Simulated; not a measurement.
Neutral thorium inside a hard spherical wall (all orbitals vanish at R), configuration held at [Rn] 6d2 7s2 and not refilled when levels cross. Method: scalar-relativistic Kohn-Sham, LDA (Slater exchange, VWN5 correlation), spin-unpolarised, spherical densities, finite nucleus; Fermi nuclear charge, rms radius 5.7848 fm; computed with a radial shooting solver on a logarithmic mesh with Libxc functionals. Eigenvalues in eV, with the zero of energy where the potential of the charges vanishes at infinity; a dash marks a level that is unbound or too diffuse for the functional's potential to be trusted. A positive occupied level is held by the wall or, in an anion where self-interaction has pushed it up, behind a barrier. The pressure on the wall is -dE/dV.

R (bohr)  E (hartree)  kinetic (hartree)    e(6s)    e(6p)   e(7s)   e(6d)  e(7p, empty)  e(7d, empty)  pressure (GPa)
free      -26420.2021          30752.002  -46.103  -23.493  -4.560  -3.212        -1.335             -               0
15        -26420.2021          30752.002  -46.101  -23.492  -4.558  -3.211        -1.323         1.086        0.000119
12        -26420.2018          30752.005  -46.078  -23.469  -4.541  -3.192        -1.248         1.786         0.00479
10        -26420.1998          30752.025  -45.961  -23.356  -4.450  -3.094        -0.999         2.922          0.0575
8         -26420.1833          30752.145  -45.408  -22.827  -3.972  -2.627        -0.021         5.756           0.712
7         -26420.1492          30752.346  -44.667  -22.127  -3.237  -1.979         1.306         8.791            2.60
4         -26418.7348          30758.497  -35.028  -13.155  14.271   9.183        27.498        49.962             280
1.5       -26287.9432          31168.976   209.93   284.63  659.41  380.45        750.51        847.34          369000

Run times: 8 timed runs behind this took 0.15 to 0.16 s of wall time each (median 0.15 s), on one thread (processor not recorded).
